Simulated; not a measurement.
Reactions of B2H6OSi (`BB[SiH2]O`).

Computed with an electronic-structure code on PBE0-D4/def2-TZVP structures; ΔE is electronic, products minus reactants. CCSD(T)/CBS is the MP2 limit (def2-TZVPP, def2-QZVPP) plus CCSD(T) − MP2 in def2-TZVPP, frozen cores. This one scheme is used for every species. DFT in def2-TZVPP. For Br outer-core shells are correlated without core-valence functions, which leaves a few kJ/mol of doubt a bond. Scalar relativity is left out up to krypton. Each species was taken in one conformer, which may not be the lowest. Close contacts that the SMILES don't draw, and that count in the energies: H···B 1.34 Å in `BB[SiH2]O`.

| reaction | CCSD(T)/CBS(def2) (kcal/mol) |
| --- | --- |
| `BB[SiH2]O` + `N#CN` → `N#CN[SiH2]O` + `BB` | -14.8 |
| `BB[SiH2]O` + `C=C(C)O` → `B/C=C(\C)O` + `B[SiH2]O` | -2.0 |
| `BB[SiH2]O` + `CC[SiH2]C` → `BC[SiH2]CC` + `B[SiH2]O` | 3.1 |
| `BB[SiH2]O` + HBr → `BBBr` + `O[SiH3]` | -18.1 |
| `BB[SiH2]O` + `CCC1=NC1` → `BBCC` + `O[SiH2]C1=NC1` | -3.7 |
| `BB[SiH2]O` + `CC(=O)N(C)C` → `CN(C)[SiH2]O` + `BBC(C)=O` | -3.3 |
| `BB[SiH2]O` + `N[SiH3]` → `O[SiH2]N[SiH3]` + `BB` | ? |
| `BB[SiH2]O` + `CO[SiH2]S` → `CO[SiH2]S[SiH2]O` + `BB` | ? |
| `BB[SiH2]O` + `C[SiH2]N` → `BN[SiH2]C` + `B[SiH2]O` | ? |
| `BB[SiH2]O` + `N=C=O` → `O=C=N[SiH2]O` + `BB` | -22.5 |

Fill in the missing values. (Best estimate.)

The calculation gave: `BB[SiH2]O` + `N[SiH3]` → `O[SiH2]N[SiH3]` + `BB`: -16.1 kcal/mol; `BB[SiH2]O` + `CO[SiH2]S` → `CO[SiH2]S[SiH2]O` + `BB`: -18.9 kcal/mol; `BB[SiH2]O` + `C[SiH2]N` → `BN[SiH2]C` + `B[SiH2]O`: -25.9 kcal/mol.

Largest T1 diagnostic: 0.019, for `BBC(C)=O`.

Wall-clock times of runs on species here (2 to 16 atoms): PBE0-D4/def2-TZVPP single point (26 runs), 0.5 to 11 s each on 2 to 4 threads, plus one NVIDIA H100 GPU for 2 of the runs; PBE0-D4/def2-TZVP vibrational analysis (21 runs), 3.5 s to 5.4 min each on 2 to 4 threads, plus one NVIDIA H100 GPU for 2 of the runs. They ran on various AMD EPYC, Arm Neoverse and Intel Xeon processors (where recorded). Some hosts and some GPUs were shared with other jobs. The program was a development build.
